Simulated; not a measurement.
Reactions of C$_{2}$H$_{5}$GeN, SMILES `[CH3][GeH]1[CH]=[N]1`.

Program: an electronic-structure code. Geometries: PBE0-D4/def2-TZVP. ΔE: electronic, gas phase. CBS: MP2 limit from def2 TZ/QZ plus the TZ coupled-cluster correction, frozen cores. This one scheme is used for every species, atoms too. Functionals use def2-TZVPP. No spin–orbit coupling; open shells (•) take unrestricted orbitals. Spin–orbit coupling would lower the free atoms: a little for C; clearly for Ge. Bonds to Ge are less sure, by a few kJ/mol each and by 10 to 20 or more in all where they break to atoms, as the def2 sets lack core-valence functions. Scalar relativity is left out up to krypton. Each species was taken in one conformer, which may not be the lowest.

```csv
reaction,B2PLYP (kJ/mol),HF/CBS(def2) (kJ/mol),PBE-D4 (kJ/mol),r2SCAN-D4 (kJ/mol),CCSD(T)/CBS(def2) (kJ/mol)
`[CH3][GeH]1[CH]=[N]1` → `C1=[N][GeH2][CH2]1`,-47,-77,-45,-44,-47
`[CH3][GeH]1[CH]=[N]1` → 2 C• + Ge• + 5 H• + N•,3175,2174,3299,3213,3212
`[CH3][GeH]1[CH]=[N]1` → `[CH]1=N[CH2][GeH2]1`,6,-17,3,9,6
`[CH3][GeH]1[CH]=[N]1` → `[GeH3][N]1C=C1`,221,204,217,224,222
`[CH3][GeH]1[CH]=[N]1` → `[CH3][GeH2][C]#N`,-167,-217,-131,-143,-157
`[CH3][GeH]1[CH]=[N]1` → `C#[C][GeH2][NH2]`,-43,-90,-8,-20,-40
`[CH3][GeH]1[CH]=[N]1` → `N=[C]1[CH2][GeH2]1`,64,58,51,58,66
`[CH3][GeH]1[CH]=[N]1` → `[GeH3][CH]1C=N1`,86,61,86,89,90
```

Largest T1 diagnostic: 0.015, for `[CH3][GeH]1[CH]=[N]1`.

Wall times of runs on species here (9 atoms): PBE-D4/def2-TZVPP single point (8 runs), 1.4 to 3.9 s each; r2SCAN-D4/def2-TZVPP single point (8 runs), 4.9 to 7.5 s each; PBE0-D4/def2-TZVP relaxation (8 runs), 11 to 76 s each; PBE0-D4/def2-TZVP vibrational analysis (8 runs), 68 s to 4.5 min each. They ran on 2 threads of various AMD EPYC, Arm Neoverse and Intel Xeon processors (where recorded). Some hosts were shared with other jobs. The program was a development build.
